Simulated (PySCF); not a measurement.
Species: C4H6ClF3Si.
Geometry (GFN2-xTB, Å), atoms numbered from 1 in this order:
```
atom  x, y, z in Å
F1    -2.719   -1.688   -0.094
C2    -2.228   -0.434   -0.067
F3    -3.063    0.310   -0.815
F4    -2.366    0.000    1.201
Si5   -0.388   -0.351   -0.700
C6     0.528    1.271   -0.281
C7     1.656    0.453    0.370
Cl8    2.986    0.230   -0.792
C9     0.922   -0.880    0.584
H10   -0.401   -0.894   -2.053
H11    0.027    1.894    0.459
H12    0.863    1.914   -1.089
H13    2.099    0.893    1.263
H14    1.533   -1.755    0.387
H15    0.547   -0.955    1.605
```

NICS = −σ at a ghost point: NICS(0) at the centroid of the ring atoms, NICS(1) 1 Å to either side along the normal of their mean plane, zz for the tensor component along that normal. Level: GIAO PBE0/pcSseg-1 (PySCF, non-relativistic, gas phase) on the GFN2-xTB geometry, one conformer.

Ring bond lengths (Å), with Mayer bond orders in brackets: Si5–C6 1.910 (0.94), C6–C7 1.537 (0.95), C7–C9 1.537 (0.95), C9–Si5 1.909 (0.94).

**Question.** What do the NICS probes read (ppm)?

**Answer.** 
```
        ring                                              type  NICS(0)  NICS(1), two faces  NICS(1)zz, two faces  rms pucker (Å)  centre to ring atoms, mean (Å)
Si5–C6–C7–C9  4-membered ring with Si; formal bonds all single      0.5         -1.2 / -1.3             3.0 / 4.3            0.12                            1.21
```

**Question.** What can be read from them?

**Answer.** 
- Si5–C6–C7–C9: mean NICS(1)zz 3.7 ppm, deshielded. Si5, C6, C7, C9 have four or more neighbours, so the value isn't read as a sign of a π ring current.

**Question.** At the second NICS(1) probe listed for ring Si5–C6–C7–C9, 1 Å off the ring, how large is the induced field along the normal in 9.4 T applied along it?

**Answer.** NICSzz × B0 = 4.3 ppm × 9.4 T = 40 μT, along the applied field.

Time: 60 s; peak memory 0.86 GiB. Hardware: one thread, Arm Neoverse N1 (aarch64), shared host. This is the whole shielding run at PBE0/pcSseg-1, SCF included.
